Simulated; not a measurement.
Basis sets compared for Ga(S2COMe)3 (C₆H₉GaO₃S₆). Charge 0, multiplicity 1. Geometry r2SCAN-D4/def2-SVP. The program on 2 threads of AMD EPYC 7R13 on a shared host and a share (18 GiB) of an NVIDIA H100 80GB HBM3; times are rough, and most runs start from earlier orbitals.

```xyz
25

Ga    0.615    0.092    0.088
S     1.903   -1.620    1.215
C     0.480   -1.788    2.143
O     0.509   -2.698    3.102
C    -0.644   -2.883    3.926
S    -0.892   -0.823    1.828
H    -0.377   -3.676    4.634
H    -0.886   -1.951    4.459
H    -1.507   -3.185    3.312
S     2.085    0.400   -1.811
C     1.055   -0.754   -2.533
O     1.349   -1.108   -3.772
C     0.538   -2.082   -4.433
S    -0.274   -1.399   -1.679
H     0.979   -2.209   -5.428
H     0.553   -3.031   -3.877
H    -0.500   -1.724   -4.511
S     1.377    1.980    1.398
C     0.078    2.775    0.627
O    -0.097    4.048    0.938
C    -1.161    4.779    0.323
S    -0.923    1.949   -0.481
H    -1.100    5.793    0.736
H    -1.029    4.796   -0.770
H    -2.130    4.318    0.565
```

Single mean-field runs in def2-TZVP are fitted with def2-universal-jkfit.

Binding counts from free atoms (Ga doublet, S triplet, C triplet, O triplet, H doublet) in the same basis, without a counterpoise term.

```tsv
level	functions	energy (Eh)	HOMO (eV)	LUMO (eV)	binding per atom (eV)	wall time
PBE-D4/def2-SVP	311	-4770.7355	-5.50	-2.07	4.27	4.6 s
PBE0-D4/def2-SVP	311	-4770.9672	-6.69	-1.34	4.13	5.5 s
```

(1) Estimate the rows for PBE-D4/def2-TZVP (with forces), PBE0-D4/def2-TZVP.

Answers

(1) 
```
                         level  functions  energy (Eh)  HOMO (eV)  LUMO (eV)  binding per atom (eV)  wall time
PBE-D4/def2-TZVP (with forces)        603   -4772.3285      -5.60      -2.27                   4.23      5.5 s
             PBE0-D4/def2-TZVP        603   -4772.5508      -6.73      -1.49                   4.09      4.3 s
```
